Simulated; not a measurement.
All-electron atom: Ac71+ in [Ar].

Method: non-relativistic Kohn-Sham, PBE, spin-polarised, spherical densities, point nucleus; relativity is left out, which matters for an element this heavy; computed with a radial shooting solver on a logarithmic mesh with Libxc functionals.

Energy parts (hartree):
part                       energy
total                 -17818.3631
kinetic                17817.4798
electron-nucleus      -37123.7132
Hartree                 1684.4098
exchange-correlation    -196.5395

Orbitals (lengths in bohr, moments of r in powers of bohr; <r^-3> diverges for s and p1/2; r(max) is where P^2 peaks):
orbital,occ.,eigenvalue (hartree),<r^-3>,r(max)
1s,2,-3660.457,-,0.01128
2s,2,-800.9396,-,0.06082
2p,6,-783.2391,25790,0.04709
3s,2,-326.6089,-,0.1585
3p,6,-319.5388,6774,0.1478
3d,0,-308.4530,1247,0.1138
4s,0,-175.8693,-,0.3094

The highest occupied level is 3p at -8695.1 eV. Summed over all electrons, <r^2> = 0.2694 bohr^2, which gives a Langevin (diamagnetic) susceptibility term of -0.213 x 10^-6 cm^3/mol. Virial ratio -V/T = 2.00005. For comparison, the ionisation energy in NIST's Atomic Spectra Database is 8970 eV (theoretical). In exact Kohn-Sham theory the highest level is minus the ionisation energy, but local and semilocal functionals leave it too shallow, through self-interaction and a potential that decays too fast; potentials with the right tail come closer.

The calculation behind this took 0.09 s (wall time) on one thread (processor not recorded).
